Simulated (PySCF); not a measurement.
# Computed vibrations of [Bi(CN)2]+

[Bi(CN)2]+ (singlet). PySCF 2.14.0, RKS PBE0, Bi def2-SVP with ECP60, C def2-SVP, N def2-SVP; non-relativistic Hamiltonian with scalar-relativistic core potentials where named; density fitting; no spin-orbit coupling. Central differences of gradients.

```xyz
5

Bi    0.0000    0.0000   -0.3808
C     1.5595    0.0000    1.1302
N     2.4577    0.0000    1.8733
C    -1.5595    0.0000    1.1302
N    -2.4577    0.0000    1.8733
```

Run from Python with OMP_NUM_THREADS=2. Where DIIS fails, smearing, a level shift and second-order steps follow.
It took 16 s on 2 threads of Arm Neoverse V2, with other jobs on the host.

**Question.** What are the harmonic wavenumbers and infrared intensities?

**Answer.** Modes are labelled in C2v; negative numbers are unstable modes, those under 60 cm⁻¹ near the noise; a finer grid moves soft modes by up to 10 cm⁻¹.
```json
{"cm⁻¹": "73", "km/mol": "2.9", "symmetry": "a1"}
{"cm⁻¹": "164", "km/mol": "0.5", "symmetry": "b1"}
{"cm⁻¹": "171", "km/mol": "0.0", "symmetry": "a2"}
{"cm⁻¹": "208", "km/mol": "0.1", "symmetry": "b2"}
{"cm⁻¹": "328", "km/mol": "0.7", "symmetry": "a1"}
{"cm⁻¹": "422", "km/mol": "47.2", "symmetry": "b2"}
{"cm⁻¹": "436", "km/mol": "37.1", "symmetry": "a1"}
{"cm⁻¹": "2281", "km/mol": "319.7", "symmetry": "b2"}
{"cm⁻¹": "2292", "km/mol": "159.8", "symmetry": "a1"}
```

**Question.** Is this a minimum?

**Answer.** Yes. Ideal gas at 298.15 K and 1 bar: S = 348.2 J/(mol K), Cp = 83.5 J/(mol K), H − H(0 K) = 19.1 kJ/mol (rigid rotor, harmonic modes, spin degeneracy alone).
